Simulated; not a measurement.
Consider the formal exchange of groups at the Si–C bond: `S=C[SiH2][SnH3]` + `N=C[SiH2]O` → `O[SiH2][SiH2][SnH3]` + `N=CC=S`.

Program: an electronic-structure code. Geometries: PBE0-D4/def2-TZVP. ΔE: electronic, gas phase. CBS: MP2 limit from def2 TZ/QZ plus the TZ coupled-cluster correction, frozen cores. DFT in def2-TZVPP. B3LYP here is the variant with VWN-RPA as its local correlation; programs differ in this. def2 core potentials past Kr. For Sn outer-core shells are correlated without core-valence functions, which leaves a few kJ/mol of doubt a bond. One conformer a species, not always the lowest.

`S=C[SiH2][SnH3]`:

```xyz
10

S     1.529    2.632    0.383
C     1.264    1.333   -0.535
Si    0.965   -0.385    0.154
Sn   -1.582   -0.732    0.207
H     1.205    1.458   -1.621
H     1.543   -0.485    1.516
H     1.574   -1.402   -0.749
H    -2.232   -0.516   -1.357
H    -2.300    0.403    1.259
H    -1.966   -2.307    0.742
```

`N=C[SiH2]O`:

Cartesian coordinates in Å:
```
N 1.421 0.459 -0.511
C 0.281 0.070 -0.916
Si -0.948 -0.303 0.475
O -0.116 0.010 1.849
H 2.071 0.655 -1.275
H 0.044 -0.037 -1.984
H -1.386 -1.722 0.398
H -2.147 0.565 0.338
H 0.781 0.302 1.628
```

`O[SiH2][SiH2][SnH3]`:

Cartesian coordinates in Å:
```
O -0.687 2.004 1.059
Si -0.630 0.486 1.709
Si -0.667 -1.113 -0.005
Sn 1.073 -0.327 -1.719
H -0.073 2.201 0.349
H -1.799 0.394 2.618
H 0.614 0.272 2.505
H -1.996 -1.174 -0.674
H -0.313 -2.475 0.482
H 2.630 -0.933 -1.370
H 1.173 1.386 -1.624
H 0.674 -0.722 -3.329
```

`N=CC=S`:

Cartesian coordinates in Å:
```
N 0.628 -1.367 -0.363
C -0.242 -0.642 0.198
C -0.292 0.840 0.159
S 0.765 1.775 -0.613
H 1.301 -0.766 -0.855
H -1.037 -1.128 0.767
H -1.123 1.288 0.706
```

(1) Is it downhill or uphill in electronic energy at CCSD(T)/CBS, and by how much? (An estimate is asked.)

(2) What do these levels give: PBE-D4, PBE0-D4, B3LYP-D4, ωB97X-V, PBE, r2SCAN, PBE0, B3LYP, HF/def2-TZVPP, MP2/def2-TZVPP, SCS-MP2/def2-TZVPP, HF/CBS(def2)? (Estimate.)

Largest T1 diagnostic among the species: 0.015.

Answers

(1) The program gave: Nearly level: ΔE = +0.2 kJ/mol.

(2) Computed: PBE-D4 -15.5, PBE0-D4 -12.3, B3LYP-D4 -2.5, ωB97X-V -2.3, PBE -14.6, r2SCAN -8.0, PBE0 -11.4, B3LYP -1.0, HF/def2-TZVPP 10.9, MP2/def2-TZVPP 1.7, SCS-MP2/def2-TZVPP 4.4, HF/CBS(def2) 12.5 kJ/mol.

In def2-TZVPP, CCSD(T) changes the Hartree–Fock value by −12.4 kJ/mol (the triples alone add −3.3 kJ/mol) and MP2 changes it by −9.2 kJ/mol. From PBE to PBE0 (25 % exact exchange), in def2-TZVPP and without D4, ΔE moves by +3.2 kJ/mol.

Wall times of runs on species here (7 to 12 atoms): PBE-D4/def2-TZVPP single point (4 runs), 1.8 to 3 s each; PBE0-D4/def2-TZVPP single point (4 runs), 2.3 to 3.9 s each; B3LYP-D4/def2-TZVPP single point (4 runs), 3.2 to 6.5 s each; PBE0-D4/def2-TZVP relaxation (4 runs), 17 to 70 s each; CCSD(T)/def2-TZVPP single point (4 runs), 39 s to 3.5 min each; PBE0-D4/def2-TZVP vibrational analysis (3 runs), 80 s to 2 min each. They ran on 2 to 4 threads of various Arm Neoverse and Intel Xeon processors. The hosts were shared, so the times are rough. The program was a development build.
